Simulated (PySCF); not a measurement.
# Ionisation of tribromofluoromethane

System: tribromofluoromethane, `FC(Br)(Br)Br` (CBr3F). Non-hydrogen atoms are numbered in `[F:1][C:2]([Br:3])([Br:4])[Br:5]`.

Level of theory: ωB97X-D3(BJ)/ma-def2-TZVP single points in PySCF, grid level 2; every species was optimised with PBE0-D3(BJ)/def2-SVP. The prefix ma- adds one diffuse s and one diffuse p function on all atoms but H. ωB97X-D3(BJ) is ωB97X-V with D3(BJ) in place of VV10. Zero-point and thermal terms (298.15 K, 1 bar) come from unscaled PBE0-D3(BJ)/def2-SVP harmonic frequencies, with soft modes damped to free rotors in the entropy.

Frontier levels of the parent: HOMO -10.75 eV, LUMO -0.19 eV.

Oxidation to the radical cation:
```
Vertical ionisation energy (electronic)              : 10.84 eV
Adiabatic ionisation energy (with zero-point energy) : 10.74 eV
Adiabatic, electronic part                           : 10.77 eV
Vertical gap at the product's structure              : 10.72 eV
Inner reorganisation energy (four-point)             : 125 meV
Relaxation of product / of parent                    : 77 / 48 meV
⟨S²⟩ of the product                                  : 0.757
Largest spin populations                             : Br3 0.35, Br4 0.34, Br5 0.33
Largest changes of atomic charge                     : Br3 0.32, Br4 0.31, Br5 0.31
Distances that move most (Å)                         : F1–C2 1.325 → 1.300; C2–Br5 1.935 → 1.924; C2–Br4 1.935 → 1.924; C2–Br3 1.935 → 1.924
Potential in DMF                                     : 8.46 V absolute, 3.92 V against Fc+/Fc computed at 4.54 V (solvation -5 → -222 kJ/mol)
```

Solvents are IEF-PCM continua (electrostatics only, gas-phase structures); absolute potentials refer to an electron at rest in vacuum. Fc+/Fc in DMF, 4.54 V, is ωB97X-D3(BJ)/ma-def2-TZVP on PBE0-D3(BJ)/def2-SVP structures with GFN2-xTB thermal terms. Benchmark calculations put it near 5.0 V in acetonitrile and DMSO, so it is about 0.5 V low, and the value against it can read up to that much too high.

Measured values (NIST Chemistry WebBook, evaluated or the median of agreeing entries): adiabatic ionisation energy 10.67 eV (computed 10.74, difference 0.07).

Caveats: spin-orbit coupling is left out of the energies, which matters for open shells on the heavier atoms; atoms from Ga to Kr are treated without relativity.

Run time: the PySCF run behind this (5 atoms in its input) took 26 min of wall time on one thread of Arm Neoverse N1, with a peak memory of 0.8 GiB. The host was shared with other jobs, which can slow a run.
